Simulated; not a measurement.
Values are calculated unless marked as measured or tabulated.
Fractional charge and spin in the 6p shell of mendelevium: the spin-up occupation runs from 2 to 3 and the spin-down occupation from 2 to 3; the fullest corner is Md, [Hg] 5f(up 6.5, down 6.5) 7s2 6p(up 3, down 3). Level of theory: scalar-relativistic Kohn-Sham, LDA (Slater exchange, Perdew-Wang correlation), spin-polarised, spherical densities, finite nucleus; Fermi nuclear charge, rms radius of each element as measured or else 0.836 A^(1/3) + 0.57 fm (a radial shooting solver on a logarithmic mesh with Libxc functionals). Energy (eV) minus the two flat planes that join the four corners (they meet along the diagonal where the two added fractions sum to one electron); zero is where a piecewise linear energy would lie.

down \ up       2    2.25     2.5    2.75       3
2           0.000  -1.105  -1.464  -1.091   0.000
2.25       -1.105  -1.424  -1.013   0.116  -0.998
2.5        -1.464  -1.013   0.154  -0.922  -1.316
2.75       -1.091   0.116  -0.922  -1.279  -0.976
3           0.000  -0.998  -1.316  -0.976   0.000

Corners above the fullest one (they belong to Md+ and the next ion): (up 3, down 2) 30.613 eV, (up 2, down 3) 30.613 eV, (up 2, down 2) 72.999 eV. With half an added electron in each spin the energy lies 0.154 eV from the planes, and with half an added electron in spin up alone -1.464 eV. The planes are only a guide here: the flat-plane condition holds for ground states with one frontier orbital, while this shell lies below other occupied shells, so the corners above the fullest one are inner-hole states and not the ground states of those ions.

Run times: 15 timed runs behind this took 0.29 to 0.31 s of wall time each (median 0.3 s), on one thread (processor not recorded).
